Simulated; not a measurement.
Values are calculated unless marked as measured or tabulated.
Re II, configuration [Xe] 4f14 5d4 6s2 (not the ground configuration). Code: a radial shooting solver on a logarithmic mesh with Libxc functionals. Model: Dirac Kohn-Sham, OLYP, spin-unpolarised, spherical densities, finite nucleus; open shells fill j = l - 1/2 first; Fermi nuclear charge, rms radius 5.3698 fm.

Unscreened Slater integrals over Kohn-Sham orbitals (cm^-1). Large and small components are both included. Empty in this configuration: 5d5/2.

F0(6s1/2,6s1/2): 70404
F0(6s1/2,5d3/2): 82448
G2(6s1/2,5d3/2): 21409
F0(6s1/2,4f7/2): 92600
G3(6s1/2,4f7/2): 2745.3
F0(6s1/2,5p3/2): 87318
G1(6s1/2,5p3/2): 7303.8
F0(6s1/2,5d5/2): 81802
G2(6s1/2,5d5/2): 22866
F0(5d3/2,5d3/2): 114000
F2(5d3/2,5d3/2): 58419
F0(5d3/2,4f7/2): 148550
F2(5d3/2,4f7/2): 34293
G3(5d3/2,4f7/2): 11302
G5(5d3/2,4f7/2): 8834.7
F0(5d3/2,5p3/2): 131370
F2(5d3/2,5p3/2): 64337
G1(5d3/2,5p3/2): 77789
G3(5d3/2,5p3/2): 47843
F0(5d3/2,5d5/2): 112010
F2(5d3/2,5d5/2): 57298
G2(5d3/2,5d5/2): 57238
G4(5d3/2,5d5/2): 37532
F0(4f7/2,4f7/2): 346710
F2(4f7/2,4f7/2): 168540
F4(4f7/2,4f7/2): 106530
F6(4f7/2,4f7/2): 76869
F0(4f7/2,5p3/2): 197390
F2(4f7/2,5p3/2): 61500
G2(4f7/2,5p3/2): 25642
G4(4f7/2,5p3/2): 21010
F0(4f7/2,5d5/2): 144060
F2(4f7/2,5d5/2): 32109
F4(4f7/2,5d5/2): 14858
G1(4f7/2,5d5/2): 11615
G3(4f7/2,5d5/2): 10322
G5(4f7/2,5d5/2): 8094.1
F0(5p3/2,5p3/2): 160500
F2(5p3/2,5p3/2): 86466
F0(5p3/2,5d5/2): 128290
F2(5p3/2,5d5/2): 61772
G1(5p3/2,5d5/2): 73371
G3(5p3/2,5d5/2): 45121
F0(5d5/2,5d5/2): 110120
F2(5d5/2,5d5/2): 56323
F4(5d5/2,5d5/2): 36903

Timing: the calculation behind this took 0.18 s of wall time on one thread (processor not recorded).
